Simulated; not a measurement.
The numbers below are computed, except where a source is named.
Species: the lawrencium ion Lr2+. Configuration: [Rn] 5f13 7s0.5 7p1.5 (fractional occupations, a model configuration). Level of theory: scalar-relativistic Kohn-Sham, PBE, spin-polarised, spherical densities, point nucleus; open shells are filled with parallel spins first (spin-orbit coupling, left out, can overturn this in heavy ions) (a radial shooting solver on a logarithmic mesh with Libxc functionals).

Radial electron density D(r) = 4 pi r^2 rho(r):

| r (bohr) | D(r) (e/bohr) | spin D(r) |
|---|---|---|
| 0.002406 | 99.06 | 0.00158 |
| 0.002823 | 111.8 | 0.00172 |
| 0.003313 | 124.3 | 0.00184 |
| 0.003888 | 135.8 | 0.00192 |
| 0.004563 | 145.4 | 0.00195 |
| 0.005355 | 152.2 | 0.00193 |
| 0.006234 | 155.4 | 0.00189 |
| 0.007315 | 154.9 | 0.00185 |
| 0.008585 | 150.6 | 0.00190 |
| 0.01007 | 144.0 | 0.00215 |
| 0.01182 | 137.2 | 0.00277 |
| 0.01387 | 133.4 | 0.00386 |
| 0.01628 | 135.9 | 0.00546 |
| 0.01911 | 146.6 | 0.00740 |
| 0.02242 | 164.9 | 0.00919 |
| 0.02631 | 186.5 | 0.0100 |
| 0.03088 | 204.0 | 0.00918 |
| 0.03623 | 209.9 | 0.00637 |
| 0.04252 | 201.0 | 0.00284 |
| 0.0499 | 182.8 | 0.00173 |
| 0.05856 | 168.0 | 0.00756 |
| 0.06872 | 168.7 | 0.0243 |
| 0.08064 | 185.7 | 0.0532 |
| 0.09463 | 203.8 | 0.0933 |
| 0.111 | 202.4 | 0.146 |
| 0.1303 | 176.5 | 0.216 |
| 0.1529 | 145.4 | 0.303 |
| 0.1795 | 134.8 | 0.378 |
| 0.2106 | 147.0 | 0.383 |
| 0.2471 | 156.0 | 0.276 |
| 0.29 | 138.0 | 0.103 |
| 0.3403 | 99.81 | 0.00661 |
| 0.3994 | 68.27 | 0.114 |
| 0.4687 | 57.39 | 0.424 |
| 0.55 | 57.66 | 0.812 |
| 0.6455 | 54.37 | 1.14 |
| 0.7575 | 44.51 | 1.31 |
| 0.8889 | 33.37 | 1.29 |
| 1.035 | 24.94 | 1.09 |
| 1.214 | 18.06 | 0.746 |
| 1.425 | 12.13 | 0.400 |
| 1.672 | 7.132 | 0.219 |
| 1.962 | 3.653 | 0.268 |
| 2.303 | 1.811 | 0.472 |
| 2.703 | 1.110 | 0.690 |
| 3.172 | 0.8841 | 0.783 |
| 3.722 | 0.6871 | 0.670 |
| 4.368 | 0.4270 | 0.425 |
| 5.125 | 0.2013 | 0.201 |
| 6.015 | 0.07049 | 0.0705 |
| 7.058 | 0.01737 | 0.0174 |
| 8.283 | 0.002805 | 0.00280 |
| 9.72 | 0.0002791 | 0.000279 |

D(r) has 5 maxima, at r = 0.00659, 0.0357, 0.102, 0.243, 0.554 bohr, and minima at 0.0142, 0.0629, 0.175, 0.488 bohr, inside which lie 1.80, 10.63, 30.18, 63.27 electrons.

Cost: the calculation behind this needed 0.51 s of wall time on one thread (processor not recorded).
